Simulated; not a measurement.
Candidate structures and what became of them. Al2Cl4. Multiplicity 1 throughout.

Calculation: PBE0-D3(BJ)/def2-TZVP, restricted.

```json
[
 {"": "A", "start": "two monomers face to face", "first stationary point": "very flat minimum", "final structure": "three-dimensional, 5 bonds (2 Al with 3 neighbours, 4 Cl with 1 neighbour) [Cl][Al]([Cl])[Al]([Cl])[Cl]", "point group": "D2d", "ΔE (kcal/mol)": "0.0"},
 {"": "B", "start": "two intended bridges, folded", "first stationary point": "saddle of order 2 (C2v; mode on Al)", "final structure": "three-dimensional, 5 bonds (1 Al with 2 neighbours, 1 Al with 4 neighbours, 4 Cl with 1 neighbour)", "point group": "C3v", "ΔE (kcal/mol)": "9.5"},
 {"": "C", "start": "trans-bent", "first stationary point": "not proven a minimum", "final structure": "network as at the start; planar, 5 bonds (2 Al with 3 neighbours, 4 Cl with 1 neighbour) [Cl][Al]([Cl])[Al]([Cl])[Cl]; against F: another conformation, Cl–Al–Al–Cl torsions 0/180° against 90°", "point group": "D2h", "ΔE (kcal/mol)": "0.5"},
 {"": "D", "start": "three ligands on one centre, atom Al1", "first stationary point": "minimum", "final structure": "three-dimensional, 6 bonds (1 Al with 3 neighbours, 1 Al with 4 neighbours, 3 Cl with 1 neighbour, 1 Cl with 2 neighbours)", "point group": "Cs", "ΔE (kcal/mol)": "8.6"},
 {"": "E", "start": "direct bond, ends eclipsed", "first stationary point": "not proven a minimum", "final structure": "network as at the start; planar, 5 bonds (2 Al with 3 neighbours, 4 Cl with 1 neighbour) [Cl][Al]([Cl])[Al]([Cl])[Cl]; against F: another conformation, Cl–Al–Al–Cl torsions 0/180° against 90°", "point group": "D2h", "ΔE (kcal/mol)": "0.5"},
 {"": "F", "start": "direct bond, ends staggered", "first stationary point": "very flat minimum", "final structure": "network as at the start; three-dimensional, 5 bonds (2 Al with 3 neighbours, 4 Cl with 1 neighbour) [Cl][Al]([Cl])[Al]([Cl])[Cl]", "point group": "D2d", "ΔE (kcal/mol)": "0.0"}
]
```

A symmetric start tends to keep its symmetry and may stop on a saddle point; such points were followed down their imaginary modes, but modes softer than 40i cm⁻¹ were not counted. C and E end in the same planar form, which the symmetry of their starts kept from twisting; it is probably the top of the low barrier to rotation about the Al–Al bond. ΔE is the electronic energy of the final structure above the lowest one found. Bonds are judged by distance (1.2 times the sum of covalent radii, 1.32 for bridging hydrogen, 1.5 where pieces are held stiffly; atoms across a flat four-ring of two O, N, S or halogen bridges, and doubly bridged s-block atoms, are not joined). These are local relaxations, not a global search.
